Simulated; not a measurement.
Reaction (redistribution): `[F][Al]1[NH]C[S]1` + `C[O][MgH]` → `C1[NH][AlH][S]1` + `C[O][Mg][F]`

Calculated with an electronic-structure code (gas phase, PBE0-D4/def2-TZVP geometries, no zero-point term in ΔE). CCSD(T)/CBS is the MP2 limit (def2-TZVPP, def2-QZVPP) plus CCSD(T) − MP2 in def2-TZVPP, frozen cores. Functionals use def2-TZVPP. For Mg outer-core shells are correlated without core-valence functions, which leaves a few kJ/mol of doubt a bond. Each species was taken in one conformer, which may not be the lowest.

`[F][Al]1[NH]C[S]1`:

```xyz
8

F    -2.014    1.722    1.522
Al   -1.096    0.691    0.639
N     0.614    0.487    0.315
C     0.486   -0.669   -0.562
S    -1.337   -1.016   -0.652
H     1.541    0.831    0.489
H     0.834   -0.479   -1.582
H     0.972   -1.566   -0.169
```

`C[O][MgH]`:

Cartesian coordinates in Å:
```
C 0.101 0.288 -1.119
O -0.019 -0.054 0.208
Mg -0.173 -0.491 1.909
H 0.830 1.098 -1.268
H -0.854 0.632 -1.540
H 0.435 -0.563 -1.731
H -0.321 -0.910 3.540
```

`C1[NH][AlH][S]1`:

```xyz
8

C    -0.489    0.094   -0.867
N    -0.107    0.736    0.378
Al    0.808   -0.602    1.077
S     0.259   -1.600   -0.775
H    -0.084    0.590   -1.755
H    -1.571   -0.025   -0.982
H    -0.424    1.679    0.520
H     1.608   -0.872    2.404
```

`C[O][Mg][F]`:

```xyz
7

C    -0.550    1.006   -0.217
O     0.100   -0.181    0.041
Mg    0.924   -1.691    0.366
F     1.748   -3.201    0.690
H    -1.622    0.851   -0.400
H    -0.462    1.708    0.624
H    -0.138    1.509   -1.104
```

**Question.** Is it downhill or uphill in electronic energy at CCSD(T)/CBS, and by how much? (Best estimate.)

**Answer.** The program gave: Nearly level: ΔE = +0.4 kcal/mol.

**Question.** What do these levels give: LDA (SPW92), r2SCAN0-D4, r2SCANh, r2SCAN0, LC-ωPBE, HF/def2-TZVPP? (Estimate.)

**Answer.** Computed: LDA (SPW92) 2.4, r2SCAN0-D4 1.5, r2SCANh 1.3, r2SCAN0 1.4, LC-ωPBE 0.1, HF/def2-TZVPP 2.3 kcal/mol.

Largest T1 diagnostic among the species: 0.013.

At CCSD(T), def2-SVP lies −2.6 kcal/mol from the extrapolated value and def2-TZVPP +1.5 kcal/mol. From BLYP to BHLYP (50 % exact exchange), in def2-TZVPP and without D4, ΔE moves by +1.1 kcal/mol. Leaving LDA and LC-ωPBE aside and taking each functional with its dispersion term where it has one, the values, not all of them listed here, spread over 3.9 kcal/mol, from revPBE-D4 to B97M-V. LDA lies +1.8 kcal/mol from PBE without D4.

Wall times of runs on species here (7 to 8 atoms): revPBE-D4/def2-TZVPP single point (4 runs), 1 to 2.7 s each; PBE-D4/def2-TZVPP single point (4 runs), 1.1 to 3.2 s each; LC-wPBE/def2-TZVPP single point (2 runs), 1.5 to 3.4 s each; B97M-V/def2-TZVPP single point (4 runs), 2.5 to 13 s each; PBE0-D4/def2-TZVP relaxation (4 runs), 9.5 to 37 s each; PBE0-D4/def2-TZVP vibrational analysis (4 runs), 44 s to 2.7 min each. They ran on 2 to 4 threads of Arm Neoverse V2 (where recorded). Some hosts were shared, and the program was a development build.
